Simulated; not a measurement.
The same substitution along the group F, Cl, Br.

Gas-phase electronic energies from the program, PBE0-D4/def2-TZVP geometries. CCSD(T)/CBS adds triple-zeta CCSD(T) − MP2 to the extrapolated MP2 energy (def2 sets, frozen cores). This one scheme is used for every species. For Br outer-core shells are correlated without core-valence functions, which leaves a few kJ/mol of doubt a bond. Scalar relativity is left out up to krypton. One conformer a species, not always the lowest.

```json
{"reaction": "`N=C(F)CO` + CH₃NH₂ → `CNCO` + `N=CF`", "HF/CBS(def2) (kJ/mol)": "24", "CCSD(T)/CBS(def2) (kJ/mol)": "25"}
{"reaction": "`N=C(Cl)CO` + CH₃NH₂ → `CNCO` + `N=CCl`", "HF/CBS(def2) (kJ/mol)": "31", "CCSD(T)/CBS(def2) (kJ/mol)": "42"}
{"reaction": "`N=C(Br)CO` + CH₃NH₂ → `CNCO` + `N=CBr`", "HF/CBS(def2) (kJ/mol)": "32", "CCSD(T)/CBS(def2) (kJ/mol)": "45"}
```

Largest T1 diagnostic: 0.013, for `N=CF`.

Wall-clock times of runs on species here: PBE0-D4/def2-TZVP vibrational analysis (8 runs), 18 s to 2.9 min each. They ran on 2 to 4 threads of Arm Neoverse V1 or Arm Neoverse V2 (where recorded). Some shared hosts; development build.
